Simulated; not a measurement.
Molecule: GaBr$_{2}$, charge 1, multiplicity 1. It need not be the lowest isomer of its formula. SMILES: [Br][Ga+][Br]
Geometry from a B3LYP-D3(BJ)/def2-TZVP optimisation:
```
Ga
Br 1 2.1837
Br 1 2.1837 2 180.00
```
Charge +1, spin multiplicity 1.

Computed values are from the program. Cores are frozen in the correlated levels unless marked. UHF or UKS for open shells. Spin-orbit coupling is left out. The frozen core is the preceding noble-gas configuration, with the filled d and f shells of earlier blocks. No relativistic terms. CBS marks a two-point X^-3 extrapolation of the correlation energy; Hartree-Fock from the larger set. [CCSD(T)-MP2]/basis is that difference in the basis named.

The vertical electron affinity (to the doublet; negative means unbound) is 6.50 eV at RI-MP2/CBS(aug-cc-pVTZ,aug-cc-pVQZ)+[CCSD(T)-MP2]/aug-cc-pVTZ and the total energy is -7068.5283 Eh at CCSD(T)/CBS(cc-pVTZ,cc-pVQZ). The zero-point energy is 1.2 kcal/mol at B3LYP-D3(BJ)/def2-TZVP, harmonic and the highest harmonic wavenumber comes out as 455 cm⁻¹ at B3LYP-D3(BJ)/def2-TZVP. The entropy, 298 K, 1 atm comes out as 71.2 cal/(mol K), RRHO at B3LYP-D3(BJ)/def2-TZVP. The T1 diagnostic is 0.011 at CCSD/cc-pVQZ.
